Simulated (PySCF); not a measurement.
Cl2Hg, charge +1, doublet, geometry from GFN2-xTB (such geometries of metal compounds can be far from the true shape) (a state made from the parent by changing its charge; the spin is typed, not shown lowest) (core potentials on Hg).

Here is a job for PySCF.
```python
from pyscf import gto, scf, dft, solvent

mol = gto.M(
    atom='''
Hg    0.000000    0.000000    0.000000
Cl    0.000000    0.000000    2.413138
Cl   -0.000000   -0.000000   -2.413138
''',
    basis='def2-svp',
    ecp={'Hg': 'def2-svp'},
    charge=1,
    spin=1,
    verbose=4,
)

mf = dft.UKS(mol)
mf.xc = 'pbe0'
mf = mf.ddCOSMO()
mf.with_solvent.eps = 1.8819
mf.kernel()
mf.analyze()
```

**Question.** What does this run give for the total energy, HOMO energy, nuclear repulsion energy?

**Answer.** 
| Quantity | Result |
|---|---|
| total energy | -1073.0219 Eh |
| HOMO energy | -11.53 eV |
| nuclear repulsion energy | 180.8047 Eh |

These values belong to the state on which the SCF converged, which isn't shown to be the lowest.
